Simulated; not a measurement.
`F[SiH2]C(F)[SiH3]` + `O[SiH](F)[SeH]` → `F[SiH]([SeH])O[SiH3]` + `FC[SiH2]F`  (ligand exchange at the Si–C bond)

Isolated molecules relaxed with PBE0-D4/def2-TZVP; ΔE leaves out vibrations. CBS: MP2 limit from def2 TZ/QZ plus the TZ coupled-cluster correction, frozen cores. DFT in def2-TZVPP. B3LYP here is the variant with VWN-RPA as its local correlation; programs differ in this. For Se outer-core shells are correlated without core-valence functions, which leaves a few kJ/mol of doubt a bond. Scalar relativity is left out up to krypton. Each species was taken in one conformer, which may not be the lowest.

`F[SiH2]C(F)[SiH3]`:

Cartesian coordinates in Å:
```
F 0.350 1.036 -2.135
Si 0.175 -0.443 -1.545
C 0.574 -0.375 0.296
F 0.496 -1.705 0.759
Si -0.558 0.720 1.353
H 1.115 -1.347 -2.247
H -1.228 -0.869 -1.756
H 1.611 -0.038 0.428
H -1.968 0.289 1.180
H -0.169 0.609 2.781
H -0.397 2.121 0.886
```

`O[SiH](F)[SeH]`:

Z-matrix (Å, degrees):
```
Si
F 1 1.593
Se 1 2.267 2 103.3
O 1 1.626 2 111.6 3 121.4
H 1 1.471 2 108.6 3 -122.2
H 3 1.470 1 91.2 2 177.2
H 4 0.960 1 118.0 2 -73.2
```

`F[SiH]([SeH])O[SiH3]`:

```xyz
10

F    -1.532   -0.522    2.044
Si   -0.540   -1.028    0.909
Se    1.596   -0.986    1.660
O    -0.764   -0.067   -0.370
Si   -0.012    0.921   -1.448
H    -0.877   -2.425    0.584
H     1.526    0.457    1.927
H     0.832    1.908   -0.728
H    -1.066    1.623   -2.215
H     0.836    0.119   -2.364
```

`FC[SiH2]F`:

Cartesian coordinates in Å:
```
F -1.665 0.999 -0.035
C -0.580 0.453 0.638
Si 0.599 -0.408 -0.550
F -0.085 -1.731 -1.130
H -0.958 -0.243 1.395
H -0.057 1.260 1.165
H 1.813 -0.805 0.207
H 0.934 0.476 -1.690
```

| level | ΔE (kJ/mol) | difference from CCSD(T)/CBS |
| --- | --- | --- |
| PBE-D4 | -95.0 | 18.5 |
| r2SCAN-D4 | -107.9 | 5.6 |
| PBE0-D4 | -103.6 | 9.9 |
| B3LYP-D4 | -113.6 | -0.1 |
| ωB97X-V | -110.4 | 3.1 |
| ωB97M-V | -109.2 | 4.3 |
| B2PLYP | -115.7 | -2.2 |
| PBE | -94.9 | 18.6 |
| r2SCAN | -107.7 | 5.8 |
| PBE0 | -103.3 | 10.2 |
| B3LYP | -113.6 | -0.1 |
| HF/def2-TZVPP | -137.5 | -24.0 |
| MP2/def2-TZVPP | -116.4 | -2.9 |
| SCS-MP2/def2-TZVPP | -120.4 | -6.9 |
| CCSD/def2-TZVPP | -117.1 | -3.6 |
| CCSD(T)/def2-TZVPP | -113.4 | 0.1 |
| HF/def2-QZVPP | -140.2 | -26.7 |
| MP2/def2-QZVPP | -117.4 | -3.9 |
| SCS-MP2/def2-QZVPP | -121.3 | -7.8 |
| HF/CBS(def2) | -140.6 | -27.1 |
| MP2/CBS(def2) | -116.5 | -3.0 |
| CCSD/CBS(def2) | -117.2 | -3.7 |
| CCSD(T)/CBS | -113.5 | 0 |

Largest T1 diagnostic among the species: 0.012.

From PBE to PBE0 (25 % exact exchange), in def2-TZVPP and without D4, ΔE moves by −8.4 kJ/mol. In def2-TZVPP, CCSD(T) changes the Hartree–Fock value by +24.1 kJ/mol (the triples alone add +3.7 kJ/mol) and MP2 changes it by +21.1 kJ/mol.

CCSD(T)/CBS has its own doubt, a few kJ/mol and more with outer-core shells, so smaller differences from it don't rank the levels.

Wall times of runs on species here (7 to 11 atoms): PBE-D4/def2-TZVPP single point (4 runs), 1.6 to 2.7 s each; r2SCAN-D4/def2-TZVPP single point (4 runs), 2.9 to 5.5 s each; B97M-V/def2-TZVPP single point (3 runs), 4.3 to 9.5 s each; wB97M-V/def2-TZVPP single point (4 runs), 6.5 to 14 s each; PBE0-D4/def2-TZVP relaxation (4 runs), 22 s to 2.9 min each; PBE0-D4/def2-TZVP vibrational analysis (3 runs), 67 s to 2.3 min each. They ran on 2 to 4 threads of Arm Neoverse V1 or Intel Xeon 6975P-C (where recorded). Some hosts were shared, so the times are rough. The program was a development build.
